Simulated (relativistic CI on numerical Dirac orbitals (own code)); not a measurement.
Sensitivity of the levels of Ra39+ to α and to the nuclear radius

These numbers are calculated, not measured: Dirac-Coulomb-Breit CI, orbitals from a KLI potential per configuration, derivatives by finite differences, unscaled Slater integrals, QED left out (own radial code, finite nucleus).

CI space (outside the closed core [Ar] 3d10 4p6 4d10): 4s²4f³, 4s²4f²5s, 4s²4f²5p, 4s²4f5s², 4s4f⁴, 4s²4f5s5p, 4s²4f²5d, 4s²4f5p². Levels of other configurations are missing.

With x = (α/α₀)² − 1 an excitation energy changes as ω = ω₀ + qx; K = 2q/ω₀ is the relative enhancement. Terms are leading LS components, so labels can repeat. The field-shift factor is F = δν/δ⟨r²⟩ for the transition from the lowest level.

Lowest level 4s²4f³ ⁴I°9/2.

```csv
Level,ω₀ (cm⁻¹),q (cm⁻¹),K,F (GHz/fm²)
4s²4f³ ⁴F°3/2,57989.0,2203,0.076,1.08
4s²4f³ ⁴I°11/2,74368.5,80080,2.15,6.45
4s²4f³ ⁴G°5/2,90540.8,10660,0.235,2.22
4s²4f³ ²G°9/2,107221.5,75000,1.4,6.68
4s²4f³ ⁴I°13/2,116925.1,95550,1.63,8.22
4s²4f³ ⁴F°5/2,127546.6,79450,1.25,7.28
4s²4f³ ⁴S°3/2,128587.2,81270,1.26,7.39
4s²4f³ ²G°7/2,129686.1,80120,1.24,7.39
4s²4f³ ²K°15/2,144860.7,95280,1.32,8.72
4s²4f³ ⁴G°7/2,152616.5,87270,1.14,8.22
4s²4f³ ²H°11/2,172228.5,89730,1.04,8.76
4s²4f³ ⁴D°1/2,173563.2,81360,0.938,8.2
4s²4f³ ⁴D°3/2,175445.6,81570,0.93,8.24
4s²4f³ ⁴D°5/2,176940.5,74840,0.846,7.82
4s²4f³ ²K°13/2,180127.5,142800,1.59,12.3
4s²4f³ ⁴F°9/2,181817.1,112800,1.24,10.4
4s²4f³ ⁴G°9/2,206680.9,149500,1.45,13.2
4s²4f³ ²L°15/2,209300.5,155900,1.49,13.7
4s²4f³ ⁴F°7/2,211577.7,159600,1.51,13.9
4s²4f³ ²H°11/2,215256.1,148900,1.38,13.3
4s²4f³ ²D°3/2,223269.3,154700,1.39,13.8
4s²4f³ ²D°5/2,238141.4,160700,1.35,14.4
4s²4f³ ²H°9/2,247428.3,149800,1.21,13.9
```

At this charge energies of transitions that change n are usually good to better than 1 %, and those within a shell (Δn = 0) to a few per cent. Terms inside the open d or f shell come out 10 to 20 % too wide with unscaled integrals.
